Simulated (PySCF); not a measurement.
# Astatine: highly charged ions in a basis for the neutral atom

At(20+) [Kr] 4d10 4f14 5s2 5p3, At(21+) [Kr] 4d10 4f14 5s2 5p2. All numbers are calculated (PySCF 2.14, a scalar-relativistic core potential, in cc-pVTZ-PP with ECP60MDF (5s4p3d1f, 39 functions)). No spin-orbit coupling, so a gap to NIST mixes the basis error with missing relativistic terms.

Changed run: basis of the neutral atom used for a highly charged ion. This setting is unsound on purpose.

```json
{"species": "At(20+)", "method": "UHF", "sound run (hartree)": "not run", "changed run (hartree)": "-113.89389", "converged": "yes"}
{"species": "At(20+)", "method": "MN15", "sound run (hartree)": "not run", "changed run (hartree)": "-113.98054", "converged": "yes"}
{"species": "At(20+)", "method": "TPSS", "sound run (hartree)": "not run", "changed run (hartree)": "-114.18705", "converged": "yes"}
{"species": "At(21+)", "method": "UHF", "sound run (hartree)": "not run", "changed run (hartree)": "-94.21653", "converged": "yes"}
{"species": "At(21+)", "method": "MN15", "sound run (hartree)": "not run", "changed run (hartree)": "-94.36274", "converged": "yes"}
{"species": "At(21+)", "method": "TPSS", "sound run (hartree)": "not run", "changed run (hartree)": "-94.48703", "converged": "yes"}
```

Ionisation energy of At(20+):

| method | changed run (eV) | NIST (eV) |
| --- | --- | --- |
| UHF | 535.45 | 540 ± 30 |
| MN15 | 533.83 | 540 ± 30 |
| TPSS | 536.06 | 540 ± 30 |

The contracted functions were made for the neutral atom and can be too rigid for a highly charged ion.

Timing: 16 of the runs behind this (PySCF) took 0.01 to 1.1 s of wall time each (median 0.4 s), on one thread of AMD EPYC 9R14. The hosts were shared with other jobs. Work shared with other runs, such as the integrals, isn't counted.
